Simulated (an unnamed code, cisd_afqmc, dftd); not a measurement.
Species: C$_{2}$HCl$_{2}$, charge 0, doublet. C2HCl2 (SMILES [C](=C\Cl)/Cl, doublet).
B3LYP-D3(BJ)/def2-TZVP minimum from the unnamed code:
```xyz
5

Cl     2.1590     0.2394    -0.0056
C      0.5571    -0.2126    -0.0084
C     -0.5840     0.4264     0.0140
Cl    -2.1101    -0.4035     0.0011
H     -0.6693     1.5069     0.0418
```
Charge 0, spin multiplicity 2.

Quantity: enthalpy of formation at 298 K (by atomisation, with harmonic B3LYP-D3(BJ) thermal terms and the atoms' measured values of the G2/97 table; no spin-orbit terms), in kcal/mol. UHF or UKS for unpaired electrons; spin-orbit terms are left out. Correlated methods leave the cores frozen. Rows without X2C or -DK are non-relativistic. AFQMC is phaseless with a CISD trial state; ± is one standard error, without the phaseless bias. Outlying blocks are dropped, and bars are widened where a walk drifts. Over all cases where full CI ran beside it in this data, AFQMC minus full CI had a median of +0.1 mEh and passed +0.4 mEh in a tenth of the cases. CBS(X,Y): correlation extrapolated as X^-3, Hartree-Fock from the larger set (Q,5: extrapolated as (X+1)exp(-9√X)). A bracket is a step between two methods taken in the basis named. The functionals are non-relativistic, so their misses hold any scalar relativity. '+ core + X2C': CCSD(T) terms for core correlation (cc-pwCVTZ, 1s frozen past Ne) and scalar relativity (cc-pVTZ-DK). Where a partner has so few electrons that a lower coupled-cluster level is exact, that level stands in. The UHF reference of C2HCl2 (Cl/[C]=C/Cl, doublet) is spin-contaminated (<S^2> up to 0.23 over the pure value in the sets run).

```json
[
 {"level": "r2SCAN-D3(BJ)/def2-TZVPD", "program": "unnamed code + dftd3", "enthalpy of formation at 298 K (kcal/mol)": "47.5"},
 {"level": "r2SCAN-D4/def2-TZVPD", "program": "unnamed code + dftd4", "enthalpy of formation at 298 K (kcal/mol)": "47.6"},
 {"level": "r2SCANh-D4/def2-TZVPD", "program": "unnamed code + dftd4", "enthalpy of formation at 298 K (kcal/mol)": "52.6"},
 {"level": "CCSD(T)/cc-pV(5+d)Z", "program": "unnamed code", "enthalpy of formation at 298 K (kcal/mol)": "63.0"},
 {"level": "AFQMC/CISD/cc-pV(T+d)Z", "program": "cisd_afqmc", "enthalpy of formation at 298 K (kcal/mol)": "73.6 ± 0.6"},
 {"level": "AFQMC/CISD/cc-pV(Q+d)Z", "program": "cisd_afqmc", "enthalpy of formation at 298 K (kcal/mol)": "65.5 ± 0.4"},
 {"level": "CCSD(T)/CBS(cc-pV(T+d)Z,cc-pV(Q+d)Z) + [AFQMC/CISD - CCSD(T)]/cc-pV(Q+d)Z + core + X2C", "program": "unnamed code + cisd_afqmc", "enthalpy of formation at 298 K (kcal/mol)": "57.9 ± 0.4"},
 {"level": "CCSD(T)/CBS(cc-pV(Q+d)Z,cc-pV(5+d)Z) + [AFQMC/CISD - CCSD(T)]/cc-pV(T+d)Z", "program": "unnamed code + cisd_afqmc", "enthalpy of formation at 298 K (kcal/mol)": "58.3 ± 0.6"}
]
```
